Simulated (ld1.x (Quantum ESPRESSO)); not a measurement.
What the settings do to the RRKJ potential of mendelevium

Base potential:

```json
{
 "Element": "Md (Z = 101)",
 "Generator": "ld1.x (Quantum ESPRESSO) 7.5",
 "Type": "norm-conserving RRKJ (Kleinman–Bylander form)",
 "Functional": "LDA (PZ)",
 "Relativity": "scalar-relativistic",
 "Frozen core": "[Xe] 4f14 5d10",
 "Valence charge": "23",
 "Reference configuration": "5f13 6s2 6p6 6d0 7s2 7p0",
 "Partial waves": "6p (bound): rc 2.25 bohr; 6d (bound, empty): rc 3.10 bohr; 5f (bound): rc 1.45 bohr; 6s (bound): rc 1.40 bohr",
 "Local potential": "the s channel",
 "Core correction": "none"
}
```

Occupied shells without a wave of their own: 7s. They enter only through the test configuration that unscreens the potential.

All-electron outer shells of the reference configuration (LDA (PZ), scalar-relativistic, ld1.x):

```
shell  level (eV)  outermost node (bohr)  outermost maximum (bohr)
   5p     -292.14                   0.35                      0.60
   5d     -141.51                   0.37                      0.67
   6s      -62.31                   0.65                      1.12
   6p      -25.50                   0.75                      1.38
   5f       -5.55                   0.36                      0.81
   7s       -4.31                   1.47                      3.11
   7p       -0.86                   1.97                      5.00
   6d       -0.54                   0.89                      2.45
```

Cutoffs, loose and tight: the cutoffs (Ry, on a coarse ladder) from which the occupation-weighted sum of valence levels, in a spherical-Bessel basis at the reference potential, stays within 10 and 1 mRy of its value at 400 Ry. They do not see the model core or the augmentation charge, which bear on the density cutoff. Test errors are all-electron minus pseudo excitation energies from the reference, over the configurations 5f13 6s2 6p6 6d0 7s1 7p0; 5f13 6s2 6p6 6d0 7s0 7p0; 5f12 6s2 6p6 6d0 7s0 7p0; 5f13 6s2 6p6 6d1 7s1 7p0; 5f13 6s2 6p6 6d0 7s1.5 7p0; 5f12 6s2 6p6 6d1 7s2 7p0; 5f13 6s2 6p6 6d0 7s0 7p1 (two spin-polarised tests are not counted in the largest error). A dash means not determined; rows that change the core or the reference have their own tests.

```tsv
change	outcome	cutoff, loose	cutoff, tight	bound ghosts	largest test error (meV)
base	generated	120 Ry	160 Ry	none	-410
functional PBE	generated	120 Ry	160 Ry	none	-402
wave 6s (bound): rc 1.40 bohr becomes 6s (bound): rc 1.46 bohr	generated	110 Ry	160 Ry	none	-659
wave 6d (bound): rc 3.10 bohr becomes 6d (bound): rc 3.30 bohr	generated	120 Ry	160 Ry	none	-410
wave 5f (bound): rc 1.45 bohr becomes 5f (bound): rc 1.40 bohr	generated	120 Ry	160 Ry	none	-413
all radii scaled by about 1.20 (s 1.68, p 2.70, d 3.70, f 1.74 bohr)	generated, misses its reference levels by 0.41 eV	100 Ry	140 Ry	none	-2065
```

(1) What comes out with this change to the base: wave 6p (bound): rc 2.25 bohr becomes 6p (bound): rc 3.34 bohr?

(2) What comes out with this change to the base: reference 5f13 6s2 6p6 6d1 7s1 7p0?

(3) What comes out with this change to the base: core [Xe] 4f14 5d10 5f12, valence charge 11; reference 6s2 6p6 6d1 7s1.75 7p0; waves now 6s (bound): rc 1.25 bohr; 6p (bound): rc 1.70 bohr; 6d (bound): rc 2.25 bohr; local potential all-electron potential smoothed inside 1.75 bohr (lloc = -1); core correction Bessel-smoothed model core inside 0.90 bohr?

Results:

(1) outcome: generated; cutoff, loose: 120 Ry; cutoff, tight: 160 Ry; bound ghosts: none; largest test error (meV): -461.

(2) outcome: generated; cutoff, loose: 120 Ry; cutoff, tight: 160 Ry; bound ghosts: none; largest test error (meV): +295.

(3) outcome: failed: compute_chi: n is too large. Cause: the Bessel-function wave could not be built (negative determinant in compute_phi), and the routine for χ then failed on it.

Time and hardware: 9 timed runs behind this (1 unconverged or failed) lasted 0.19 to 6.1 s of wall time each (median 4.1 s), on one thread (processor not recorded).
